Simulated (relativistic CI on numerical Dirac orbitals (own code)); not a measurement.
# Calculated levels, Db99+

These numbers are calculated, not measured: Dirac-Coulomb-Breit CI, orbitals from a KLI potential per configuration, a model potential for QED, unscaled Slater integrals (own radial code, finite nucleus).

Configurations in the expansion (outside the closed core 1s2): 2s²2p², 2s2p³, 2p⁴, 2s²2p3s, 2s²2p3p, 2s²2p3d, 2p³3s, 2p³3p, 2s2p²3s, 2p³3d, 2s2p²3p, 2s²2p4s, 2s2p²3d, 2s²2p4p, 2s²2p4d, 2s²2p4f. Levels of other configurations are missing.

The lowest level is 2s²2p² ³P0, with 67 % of that term; Hund's rules for 2s²2p² give ³P with J = 0, in agreement.

```
No.  Configuration  Term  J  E (10³ cm⁻¹)    %  Landé g  Lifetime (s)
  1         2s²2p²    ³P  0             0   67                       
  2         2s²2p²    ³P  1         63429  100    1.435      3.88e-13
  3         2s²2p²    ¹D  2         63528   66    1.082      1.46e-11
  4          2s2p³   ³P°  2         67860   50    1.422      1.09e-11
  5          2s2p³   ¹P°  1         69066   33    1.095      1.77e-15
  6         2s²2p²    ³P  2        127709   66    1.256      1.19e-13
  7         2s²2p²    ¹S  0        128586   67               1.15e-13
  8          2s2p³   ⁵S°  2        131078   51    1.510      7.02e-15
  9          2s2p³   ³D°  3        131412  100    1.244      7.45e-15
 10          2s2p³   ³P°  0        132510  100               2.30e-15
 11          2s2p³   ¹D°  2        132787   74    0.998      1.18e-15
 12          2s2p³   ³S°  1        132790   54    1.275      1.17e-15
 13          2s2p³   ³P°  1        132850   65    1.219      2.19e-15
 14            2p⁴    ³P  2        137474   67    1.259      1.20e-15
 15            2p⁴    ¹S  0        138366   66               1.15e-15
 16          2s2p³   ³P°  2        196241   50    1.406      2.34e-15
 17          2s2p³   ¹P°  1        197442   34    1.106      9.82e-16
 18            2p⁴    ³P  1        201417  100    1.435      7.80e-16
 19            2p⁴    ¹D  2        201517   67    1.078      7.89e-16
 20        2s²2p3s   ³P°  0        203591  100               6.34e-16
 21        2s²2p3s   ³P°  1        203610   67    1.251      5.50e-16
 22        2s²2p3p    ³D  1        204781   74    0.583      3.91e-14
 23        2s²2p3p    ³P  0        205627   66               1.96e-14
 24        2s2p²3s    ⁵P  1        207794   38    1.928      6.30e-16
 25        2s2p²3s    ³P  0        208434   66               6.58e-16
 26        2s2p²3p   ³P°  1        209139   33    1.261      3.55e-16
 27        2s2p²3p   ³P°  0        209191   54               3.24e-14
 28        2s²2p3p    ³D  2        223885   51    1.112      1.05e-14
 29        2s²2p3p    ³P  1        223907   50    1.488      1.18e-14
 30        2s²2p3d   ³F°  2        224658   75    0.711      8.64e-16
```

Energies count from the lowest computed level; ° marks odd parity; lifetimes are radiative, by E1, M1, E2, M2 decay to levels of this space only.

The mean weight of the leading LS term, summed over parents, in these 30 levels is 65 %, and that of the leading jj configuration (from the same eigenvectors) 100 %, so jj coupling describes them better and the LS labels are nominal.

At this charge energies of transitions that change n are usually good to better than 1 %, and those within a shell (Δn = 0) to a few per cent.

LS names give the leading component of a level, which can be under half, so a name can repeat, a term be missing and a line seem to break the LS rules.

The run behind this took 2.9 s on one thread (processor not recorded).
